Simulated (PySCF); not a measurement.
Cl₆Ga₂, charge -1, doublet, geometry from GFN2-xTB of the parent state (such geometries of metal compounds can be far from the true shape) (a state made from the parent by changing its charge; the spin is typed, not shown lowest) (in this run its highest filled SCF level lies above zero, so its values depend strongly on the basis, on diffuse functions most of all); DF-PBE/pcseg-1 run with PySCF.

PySCF was given this input:
```python
from pyscf import gto, scf, dft

mol = gto.M(
    atom='''
Ga    1.623644    0.000118    0.002171
Ga   -1.623644   -0.000118   -0.002171
Cl   -0.000124    1.641645    0.003067
Cl    2.576549   -0.003268    1.853255
Cl    2.581495    0.003644   -1.846358
Cl    0.000124   -1.641645   -0.003067
Cl   -2.581495   -0.003644    1.846358
Cl   -2.576549    0.003268   -1.853255
''',
    basis='pcseg-1',
    charge=-1,
    spin=1,
    verbose=4,
)

mf = dft.UKS(mol)
mf.xc = 'pbe'
mf = mf.density_fit(auxbasis='def2-universal-jkfit')
mf.kernel()
mf.analyze()
```

The log (banner, timings and long lists left out):

```
PySCF version 2.14.0

[INPUT] verbose = 4
[INPUT] num. atoms = 8
[INPUT] num. electrons = 165
[INPUT] charge = -1
[INPUT] spin (= nelec alpha-beta = 2S) = 1
[INPUT] symmetry False subgroup None
[INPUT] Mole.unit = angstrom
[INPUT] Symbol           X                Y                Z      unit          X                Y                Z       unit  Magmom
[...]
nuclear repulsion = 1997.5902271877
number of shells = 24
number of NR pGTOs = 428
number of NR cGTOs = 162
basis = pcseg-1
ecp = {}

******** <class 'pyscf.df.df_jk.DFUKS'> ********
method = DFUKS
initial guess = minao
damping factor = 0
level_shift factor = 0
DIIS = <class 'pyscf.scf.diis.CDIIS'>
diis_start_cycle = 1
diis_space = 8
diis_damp = 0
SCF conv_tol = 1e-09
SCF conv_tol_grad = None
SCF max_cycles = 50
direct_scf = False
number electrons alpha = 83  beta = 82
XC library pyscf.dft.libxc version 7.1.2
    S. Lehtola, C. Steigemann, M. J. T. Oliveira, and M. A. L. Marques,  SoftwareX 7, 1–5 (2018)
XC functionals = pbe
    J. P. Perdew, K. Burke, and M. Ernzerhof,  Phys. Rev. Lett. 77, 3865 (1996)
    J. P. Perdew, K. Burke, and M. Ernzerhof,  Phys. Rev. Lett. 78, 1396 (1997)
    J. P. Perdew, K. Burke, and M. Ernzerhof,  Phys. Rev. Lett. 77, 3865 (1996)
    J. P. Perdew, K. Burke, and M. Ernzerhof,  Phys. Rev. Lett. 78, 1396 (1997)
radial grids:
    Treutler-Ahlrichs [JCP 102, 346 (1995); DOI:10.1063/1.469408] (M4) radial grids

becke partition: Becke, JCP 88, 2547 (1988); DOI:10.1063/1.454033
pruning grids: <function nwchem_prune>
grids dens level: 3
symmetrized grids: False
atomic radii adjust function: <function treutler_atomic_radii_adjust>
small_rho_cutoff = 0
Set gradient conv threshold to 3.16228e-05
tot grids = 155088
init E= -6608.83065327958

cycle= 1 E= -6608.9445969484  delta_E= -0.114  |g|= 0.459  |ddm|= 3.63
cycle= 2 E= -6608.76386425388  delta_E= 0.181  |g|=  0.7  |ddm|= 5.48
cycle= 3 E= -6609.05323269799  delta_E= -0.289  |g|= 0.145  |ddm|= 5.52
cycle= 4 E= -6609.06716814339  delta_E= -0.0139  |g|= 0.0423  |ddm|= 0.562
cycle= 5 E= -6609.06819189735  delta_E= -0.00102  |g|= 0.0123  |ddm|= 0.101
cycle= 6 E= -6609.06827825573  delta_E= -8.64e-05  |g|= 0.00403  |ddm|= 0.0297
cycle= 7 E= -6609.06828911168  delta_E= -1.09e-05  |g|= 0.000708  |ddm|= 0.0115
cycle= 8 E= -6609.06828938966  delta_E= -2.78e-07  |g|= 0.000291  |ddm|= 0.00264
cycle= 9 E= -6609.06828944377  delta_E= -5.41e-08  |g|= 7.72e-05  |ddm|= 0.00125
cycle= 10 E= -6609.0682893484  delta_E= 9.54e-08  |g|= 0.000286  |ddm|= 0.00587
cycle= 11 E= -6609.06828944665  delta_E= -9.83e-08  |g|= 4.65e-05  |ddm|= 0.00573
cycle= 12 E= -6609.06828944884  delta_E= -2.19e-09  |g|= 9.95e-06  |ddm|= 0.000651
cycle= 13 E= -6609.06828944891  delta_E= -6.91e-11  |g|= 1.16e-06  |ddm|= 5.1e-05
Extra cycle  E= -6609.06828944891  delta_E= -7.28e-12  |g|= 2.17e-06  |ddm|= 2.18e-05
converged SCF energy = -6609.06828944891  <S^2> = 0.75060767  2S+1 = 2.0006076
**** SCF Summaries ****
Total Energy =                       -6609.068289448914584
Nuclear Repulsion Energy =            1997.590227187698019
One-electron Energy =               -13194.619479325150678
Two-electron Energy =                 4587.960962688538530
Two-electron Coulomb Energy =         4906.444602483716153
DFT Exchange-Correlation Energy =     -318.483639795177453
**** MO energy ****
                             alpha | beta                alpha | beta
[...]
To work with the spin densities directly, `use mulliken_meta_spin()` only printing them here.

 ** Mulliken spin pop alpha/beta on meta-lowdin orthogonal AOs **
 ** Mulliken Spin Density (per AO)  **
spin_pop of  0 Ga 1s        0.00000
spin_pop of  0 Ga 2s        0.00002
spin_pop of  0 Ga 3s        0.00072
spin_pop of  0 Ga 4s        0.27657
spin_pop of  0 Ga 5s        0.01126
spin_pop of  0 Ga 2px       0.00000
spin_pop of  0 Ga 2py       0.00000
spin_pop of  0 Ga 2pz       0.00000
spin_pop of  0 Ga 3px      -0.00000
spin_pop of  0 Ga 3py      -0.00000
spin_pop of  0 Ga 3pz      -0.00000
[...]
spin_pop of  3 Cl 4pz       0.00254
spin_pop of  3 Cl 3dxy      0.00001
spin_pop of  3 Cl 3dyz      0.00007
spin_pop of  3 Cl 3dz^2     0.00013
spin_pop of  3 Cl 3dxz      0.00018
spin_pop of  3 Cl 3dx2-y2    0.00001
spin_pop of  4 Cl 1s        0.00000
spin_pop of  4 Cl 2s        0.00000
spin_pop of  4 Cl 3s        0.01027
spin_pop of  4 Cl 4s        0.00010
spin_pop of  4 Cl 2px       0.00000
spin_pop of  4 Cl 2py      -0.00000
spin_pop of  4 Cl 2pz       0.00000
spin_pop of  4 Cl 3px       0.01089
spin_pop of  4 Cl 3py      -0.00245
spin_pop of  4 Cl 3pz       0.04759
spin_pop of  4 Cl 4px       0.00042
spin_pop of  4 Cl 4py       0.00000
spin_pop of  4 Cl 4pz       0.00253
spin_pop of  4 Cl 3dxy      0.00001
spin_pop of  4 Cl 3dyz      0.00007
spin_pop of  4 Cl 3dz^2     0.00013
spin_pop of  4 Cl 3dxz      0.00018
spin_pop of  4 Cl 3dx2-y2    0.00001
spin_pop of  5 Cl 1s        0.00000
spin_pop of  5 Cl 2s        0.00001
spin_pop of  5 Cl 3s        0.01544
spin_pop of  5 Cl 4s        0.00023
spin_pop of  5 Cl 2px      -0.00000
spin_pop of  5 Cl 2py       0.00000
spin_pop of  5 Cl 2pz      -0.00000
spin_pop of  5 Cl 3px      -0.00734
spin_pop of  5 Cl 3py       0.04386
spin_pop of  5 Cl 3pz      -0.00050
spin_pop of  5 Cl 4px       0.00001
spin_pop of  5 Cl 4py       0.00318
spin_pop of  5 Cl 4pz      -0.00003
spin_pop of  5 Cl 3dxy      0.00005
spin_pop of  5 Cl 3dyz      0.00010
spin_pop of  5 Cl 3dz^2     0.00082
spin_pop of  5 Cl 3dxz      0.00000
spin_pop of  5 Cl 3dx2-y2    0.00044
spin_pop of  6 Cl 1s        0.00000
spin_pop of  6 Cl 2s        0.00000
spin_pop of  6 Cl 3s        0.01027
spin_pop of  6 Cl 4s        0.00010
spin_pop of  6 Cl 2px       0.00000
spin_pop of  6 Cl 2py      -0.00000
spin_pop of  6 Cl 2pz       0.00000
spin_pop of  6 Cl 3px       0.01089
spin_pop of  6 Cl 3py      -0.00245
spin_pop of  6 Cl 3pz       0.04759
spin_pop of  6 Cl 4px       0.00042
spin_pop of  6 Cl 4py       0.00000
spin_pop of  6 Cl 4pz       0.00253
spin_pop of  6 Cl 3dxy      0.00001
spin_pop of  6 Cl 3dyz      0.00007
spin_pop of  6 Cl 3dz^2     0.00013
spin_pop of  6 Cl 3dxz      0.00018
spin_pop of  6 Cl 3dx2-y2    0.00001
spin_pop of  7 Cl 1s        0.00000
spin_pop of  7 Cl 2s        0.00000
spin_pop of  7 Cl 3s        0.01027
spin_pop of  7 Cl 4s        0.00010
spin_pop of  7 Cl 2px       0.00000
spin_pop of  7 Cl 2py      -0.00000
spin_pop of  7 Cl 2pz       0.00000
spin_pop of  7 Cl 3px       0.01076
spin_pop of  7 Cl 3py      -0.00245
spin_pop of  7 Cl 3pz       0.04772
spin_pop of  7 Cl 4px       0.00042
spin_pop of  7 Cl 4py       0.00000
spin_pop of  7 Cl 4pz       0.00254
spin_pop of  7 Cl 3dxy      0.00001
spin_pop of  7 Cl 3dyz      0.00007
spin_pop of  7 Cl 3dz^2     0.00013
spin_pop of  7 Cl 3dxz      0.00018
spin_pop of  7 Cl 3dx2-y2    0.00001
 ** Mulliken Spin Density (per atom)  **
spin density of  0 Ga =      0.30419
spin density of  1 Ga =      0.30418
spin density of  2 Cl =      0.05626
spin density of  3 Cl =      0.06978
spin density of  4 Cl =      0.06978
spin density of  5 Cl =      0.05626
spin density of  6 Cl =      0.06978
spin density of  7 Cl =      0.06978
 ** Mulliken pop alpha/beta on meta-lowdin orthogonal AOs **
 ** Mulliken pop       alpha | beta **
In total            83.00000 | 82.00000
 ** Mulliken atomic charges   ( Nelec_alpha | Nelec_beta ) **
charge of  0Ga =      0.34982  (    15.47718     15.17300 )
charge of  1Ga =      0.34982  (    15.47718     15.17300 )
charge of  2Cl =     -0.20002  (     8.62814      8.57188 )
charge of  3Cl =     -0.32490  (     8.69734      8.62756 )
charge of  4Cl =     -0.32490  (     8.69734      8.62756 )
charge of  5Cl =     -0.20002  (     8.62814      8.57188 )
charge of  6Cl =     -0.32490  (     8.69734      8.62756 )
charge of  7Cl =     -0.32490  (     8.69734      8.62756 )

WARN: System has nonzero charge -1; the dipole moment is origin-dependent.
Location of origin: [0. 0. 0.]

Dipole moment(X, Y, Z, Debye): -0.00005, -0.00000, -0.00000
```
